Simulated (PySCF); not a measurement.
Choosing a molecule for a target property.

Each SMILES stands for a single optimised conformer of the isolated species, non-relativistic unless stated; the electronic structure was computed with PySCF and density fitting.

The conformers computed, where there is a choice (atom-mapped SMILES and torsion angles):
- `[CH3:1][O:2][CH2:3][c:4]1[cH:5][cH:6][n:7][n:8][cH:9]1`: C1–O2–C3–C4 -71°, O2–C3–C4–C5 149°
- `[F:1][CH2:2][c:3]1[n:4][cH:5][n:6][o:7]1`: F1–C2–C3–N4 -137°
- `[CH3:1][O:2]/[C:3]([F:4])=[CH:5]/[O:6][C:7]([CH3:8])=[O:9]`: C1–O2–C3–F4 0°, C3–C5–O6–C7 180°, C5–O6–C7–C8 180°
- `[CH3:1][N:2][c:3]1[cH:4][cH:5][o:6][cH:7]1`: C1–N2–C3–C4 0°
- `[CH2:1][N-:2][C:3]1=[CH:4][C@@H:5]([CH2:6][NH2:7])[C:8]1=[O:9]`: C1–N2–C3–C4 179°, C4–C5–C6–N7 -71°, H–N7–C6–C5 -55°, H–N7–C6–C5 59°
- `[CH3:1][CH2:2][CH2:3][O:4][CH:5][C:6]([F:7])([F:8])[F:9]`: C1–C2–C3–O4 180°, C2–C3–O4–C5 180°, C3–O4–C5–C6 0°, O4–C5–C6–F7 60°
- `[CH2:1][n:2]1[cH:3][cH:4][n:5][c:6]1[C:7](=[O:8])[OH:9]`: N5–C6–C7–O8 0°, H–O9–C7–C6 180°
- `[H]/[N:1]=[CH:2]\[C@H:3]1[C:4]=[CH:5][CH2:6][O:7]1`: N1–C2–C3–C4 -122°

The conformers of `O=C1OCC[C@H](CF)O1` aren't listed.

(1) Wanted: lowest triplet excitation (Tamm–Dancoff) between 3 eV and 5 eV (TDA PBE0/def2-SVPD) and HOMO–LUMO gap above 7 eV (PBE0/def2-SVPD), at GFN2-xTB geometries. Which candidate meets both?
A. `CO/C(F)=C/OC(C)=O`
B. `O=C1OCC[C@H](CF)O1`
C. `FCc1ncno1`
D. `COCc1ccnnc1`

(2) Wanted: smallest rotational constant above 1.3 GHz (GFN2-xTB) and isotropic g value below 2.0027 (unrestricted B3LYP/pcH-1, mean-field spin–orbit), at GFN2-xTB geometries. Which candidate meets both?
A. `[H]/N=C\[C@H]1[C]=CCO1` [radical]
B. `CCCO[CH]C(F)(F)F` [radical]
C. `[CH2][N-]C1=C[C@@H](CN)C1=O` [radical]
D. `C[N]c1ccoc1` [radical]
E. `[CH2]n1ccnc1C(=O)O` [radical]

(3) Wanted: static isotropic polarisability between 60 au and 82 au (PBE0/def2-SVPD) and lowest singlet excitation below 6.4 eV (TDDFT PBE0/def2-SVPD), at GFN2-xTB geometries. Which candidate meets both?
A. `O=C1OCC[C@H](CF)O1`
B. `CO/C(F)=C/OC(C)=O`
C. `FCc1ncno1`
D. `COCc1ccnnc1`

## Answers

(1) C. Computed values:
```csv
species,lowest triplet excitation (Tamm–Dancoff),HOMO–LUMO gap
COCc1ccnnc1,2.66 eV,5.12 eV
CO/C(F)=C/OC(C)=O,4.03 eV,6.30 eV
FCc1ncno1,4.52 eV,7.49 eV
O=C1OCC[C@H](CF)O1,6.37 eV,8.41 eV
```

(2) A. Computed values:
```csv
species,smallest rotational constant,isotropic g value
CCCO[CH]C(F)(F)F [radical],0.713 GHz,2.00309
[CH2][N-]C1=C[C@@H](CN)C1=O [radical],0.824 GHz,2.00279
[CH2]n1ccnc1C(=O)O [radical],1.050 GHz,2.00266
C[N]c1ccoc1 [radical],1.622 GHz,2.00381
[H]/N=C\[C@H]1[C]=CCO1 [radical],1.997 GHz,2.00217
```

(3) B. Computed values:
```csv
species,static isotropic polarisability,lowest singlet excitation
FCc1ncno1,49.7 au,5.85 eV
O=C1OCC[C@H](CF)O1,68.2 au,6.89 eV
CO/C(F)=C/OC(C)=O,79.0 au,5.55 eV
COCc1ccnnc1,85.1 au,3.43 eV
```

Run times: 9 timed runs behind this (inputs of 10 to 17 atoms) took 13 s to 1.9 min of wall time each (median 45 s), on one thread of various AMD EPYC, Arm Neoverse and Intel Xeon processors. The hosts were shared with other jobs.
